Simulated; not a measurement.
The numbers below are computed, except where a source is named.
Tb V, configuration [Kr] 4d10 4f7 5s1 5p6 6s1 (not the ground configuration).

Code: a radial shooting solver on a logarithmic mesh with Libxc functionals. Model: scalar-relativistic Kohn-Sham, PBE, spin-unpolarised, spherical densities, point nucleus.

Energy parts (eV):
| part | energy |
|---|---|
| total | -318466.92 |
| kinetic | 342812.54 |
| electron-nucleus | -774692.92 |
| Hartree | 120313.47 |
| exchange-correlation | -6900.01 |

Orbitals (lengths in bohr, moments of r in powers of bohr; <r^-3> diverges for s and p1/2; r(max) is where P^2 peaks):
orbital  occ.  eigenvalue (eV)  <r^-3>   <1/r>      <r^4>   r(max)
1s          2        -51923.42       -   73.12  1.063e-06  0.01364
2s          2        -8659.061       -   16.97  0.0001681  0.07749
2p          6        -7700.501   12100   15.80  0.0001262  0.06280
3s          2        -1970.065       -   6.238   0.006463   0.2198
3p          6        -1674.521    2556   5.855   0.006789   0.2158
3d         10        -1289.629   343.4   5.554   0.005394   0.1765
4s          2        -439.7900       -   2.635     0.1570   0.5042
4p          6        -342.1695   575.7   2.422     0.2051   0.5262
4d         10        -208.1173   65.19   2.142     0.3151   0.5450
4f          7         -61.5997   9.674   1.650      1.224   0.5424
5s          1         -99.2165       -   1.061      4.448    1.148
5p          6         -73.6836   92.97  0.9224      7.551    1.280
6s          1         -34.8442       -  0.4712      97.01    2.588

The highest occupied level is 6s at -34.844 eV. Summed over all electrons, <r^2> = 37.34 bohr^2, which gives a Langevin (diamagnetic) susceptibility term of -29.6 x 10^-6 cm^3/mol. The density falls to 0.001 e/bohr^3 at r = 3.83 bohr.

Timing: the run behind this took 0.14 s (wall time) on one thread (processor not recorded).
